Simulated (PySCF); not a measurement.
## Electron correlation in Og (oganesson, neutral)

Starting occupation: [Rn] 5f14 6d10 7s2 7p6. Computed with PySCF 2.14 in dyall-v3z with one added diffuse shell each of s, p, d, f type (31s30p21d14f, 324 functions), with X2C-1e with screened-nucleus spin-orbit coupling, Gaussian nucleus. Frozen: [Xe] 4f14 5d10 5f14; 26 electrons correlated; the 286 highest virtual spinors left out.

MP2 pair energies summed by pair of shells (mhartree):

```tsv
pair	energy	share (%)
6d3/2-6d5/2	-111.06	16.2
6d5/2-6d5/2	-79.92	11.6
6d5/2-7p3/2	-52.95	7.7
7p3/2-7p3/2	-45.77	6.7
6d3/2-6d3/2	-34.10	5.0
6d5/2-6p3/2	-31.91	4.6
6d5/2-7s1/2	-31.45	4.6
7p1/2-7p3/2	-29.28	4.3
6d3/2-7p3/2	-29.19	4.3
6d5/2-7p1/2	-28.37	4.1
6d3/2-6p3/2	-24.17	3.5
6d3/2-7s1/2	-20.36	3.0
6d3/2-7p1/2	-18.99	2.8
7p3/2-7s1/2	-17.25	2.5
6d5/2-6p1/2	-13.70	2.0
6p3/2-6p3/2	-11.82	1.7
6d3/2-6p1/2	-10.87	1.6
6p1/2-6p3/2	-10.18	1.5
6d5/2-6s1/2	-9.59	1.4
6p3/2-7s1/2	-9.05	1.3
6p3/2-6s1/2	-8.92	1.3
6p3/2-7p1/2	-7.93	1.2
7p1/2-7s1/2	-7.55	1.1
6d3/2-6s1/2	-7.00	1.0
7p1/2-7p1/2	-6.90	1.0
6p3/2-7p3/2	-5.89	0.9
7s1/2-7s1/2	-4.53	0.7
6p1/2-6s1/2	-3.93	0.6
6p1/2-6p1/2	-2.61	0.4
6p1/2-7s1/2	-2.37	0.3
```

Total MP2 correlation energy: -686.79 mhartree.

The virtual space was cut to 106 spinors, which keep -665.25 of the -686.79 mhartree of MP2 correlation.

```tsv
level	correlation energy (mhartree)
CCSD	-608.07
```

Diagnostics: T1 = 0.0040, largest double amplitude 0.044.

Q: Is a single reference adequate?

A: Yes: T1 lies below 0.03 and no double amplitude reaches 0.07.

The coupled-cluster values are those of the cut space; adding the MP2 remainder, -21.54 mhartree, estimates the full space.

This basis was not built for core-valence correlation, so the inner-shell part is incomplete.

Time and hardware: of two timed runs behind this, the shorter took 73 s of wall time and the longer 3 min, on 8 threads of Intel Xeon Platinum 8488C. The hosts were shared with other jobs. Work shared with other runs, such as the integrals, isn't counted.
